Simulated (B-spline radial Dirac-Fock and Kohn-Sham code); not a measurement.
In the model described below, an N5 (4d5/2) vacancy in mendelevium as Md³⁺, configuration [Rn] 5f10 6d2 (not the ground configuration), lives for 0.11 fs, which corresponds to a natural width of 6.10 eV. Out of 1000 such holes, about 1.0 decay by emitting a photon, 823 by a Coster-Kronig transition that moves the hole within the N shell, and the rest by ordinary Auger emission. The strongest X-ray line is N5-N7 at 440.6 eV, with 45 % of the radiative rate. The strongest electron group is N5-N7O5 near 222 eV, with 25 % of the non-radiative rate. The Coster-Kronig yields by final subshell (the deeper hole where both stay in the shell) are N6 0.168, N7 0.655. Independent-particle models tend to overestimate Coster-Kronig rates.

Model: one-electron (LDA, Dirac) transition rates at Dirac-Fock energies. Program: an atomic code on a B-spline grid.

Values without a named source are computed, but for edge energies of neutral atoms, which are taken from tables.
